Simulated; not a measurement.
PBE against CCSD(T) for TaH3. Each level is taken at its own relaxed geometries (where no basis is named, def2-TZVP with def2 ECPs; no orbitals frozen; DFT functionals carry a dispersion term only where D3 is named).

The structure compared is the lowest at CCSD(T) among those that both levels reach and that pass the checks made (modes over 15 cm⁻¹, clear bonding, no singlet with degenerate open orbitals and, where defined, T1 under 0.022 for singlets or 0.03 for open shells and <S²> within 0.1 of the pure value). Its geometry at CCSD(T):

```xyz
4

Ta    -0.0129    -0.0212    -0.0001
H      1.7767     0.0029    -0.0174
H     -0.8085     1.5821    -0.0066
H     -0.9552    -1.5638     0.0241
```
Charge 0, spin multiplicity 3.

```tsv
quantity	PBE	r2SCAN	B3LYP (VWN5)	PBE0	CCSD(T)	PBE − CCSD(T)
mean Ta–H bond of the triplet (Å)	1.788	1.786	1.792	1.786	1.796	-0.008
highest mode of the triplet (cm⁻¹)	1806	1837	1826	1843	1860	-53
harmonic zero-point energy of the triplet (kcal/mol)	9.92	10.13	9.91	9.99	9.90	+0.03
```

Open shells are unrestricted. CCSD(T) started from a stationary point reached with PBE0/def2-TZVP with def2 ECPs. Only some starts were tried; other isomers or loose complexes may lie lower. Multiplicity 1 is left out (<S²> = 0.964 for the reference determinant at CCSD(T)). Modes are matched by rank, not by symmetry. The multiplicity alone is fixed; the levels may sit in different spatial states. 

CCSD(T) is a level with limits of its own, so these are differences from it and not errors. Differences are taken before rounding.
Like structures have the same bonds, angles within 12° and torsions within 30°; open shells and d-metal species must also agree within 0.045 Å and 12 % in the top mode, and such a diatomic may not be both longer by over 0.015 Å and stiffer by over 3 % at one level, to screen out the grossest mismatches of electronic state.
Spin–orbit coupling is left out, which matters for heavy atoms.
CCSD(T): Frozen orbitals beyond the core potentials: 0.
Bonds are judged by distance (1.2 times the sum of covalent radii, 1.32 for bridging hydrogen, 1.5 where pieces are held stiffly; atoms across a flat four-ring of two O, N, S or halogen bridges, and doubly bridged s-block atoms, are not joined).
